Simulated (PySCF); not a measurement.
# Assignment exercise: C3H9InO

Bonds: In1-O2 2.376 Å, O2-C3 1.222 Å, C3-C4 1.495 Å, C3-C5 1.497 Å. In1 carries H12, H13, H14; C4 carries H6, H7, H8; C5 carries H9, H10, H11.

PySCF 2.14 calculation with structure optimised with PBE0-D3(BJ)/def2-SVP and shielding tensors at KT2/pcSseg-1 (def2-TZVP on In) (GIAO); no solvent model, fast rotation and ring inversion assumed for equivalent nuclei, a single conformation, scalar relativity only through the core potential.

Referencing at the same level of theory: ¹³C (183.22 ppm), ¹H (31.18 ppm) vs TMS.

Q: Assign these signals to the numbered atoms. ¹³C{¹H} NMR (computed): δ 210.0, 30.8.

A: 
210.0 → C3, carbon bonded to 2 C, O
30.8 → C4/C5, carbon bonded to C, 3 H

Q: Assign these signals to the numbered atoms. ¹H NMR (300 MHz, computed): δ 5.62 (s, 3H), 2.37 (s, 6H).

A: 
5.62 → H12/H13/H14, hydrogen on a In bonded to O
2.37 → H6/H7/H8/H9/H10/H11, hydrogen on a carbon bonded to C

In is described by an effective core potential, so it has no shielding of its own here; spin–orbit effects on the atoms bonded to it, which can be large, are absent, and the values of these neighbours are rough. Shifts are as computed, not scaled to solution data. Of 1309 compounds with measured shifts, 239 miss one by over three times the rms of a fit or turn the order of signals round; such compounds aren't used in these exercises. No couplings were computed; multiplicities are counted from neighbouring protons, with m where these are inequivalent, close in shift, in a saturated or five-membered ring or joined by F or P, and br s for small geminal =CH2 splittings.

Time and hardware: the KT2/pcSseg-1 In:def2-TZVP NMR shielding run behind this (14 atoms in its input) needed 28 s of wall time on one thread of Arm Neoverse V1, with a peak memory of 0.92 GiB. The host was shared with other jobs, which can slow a run.
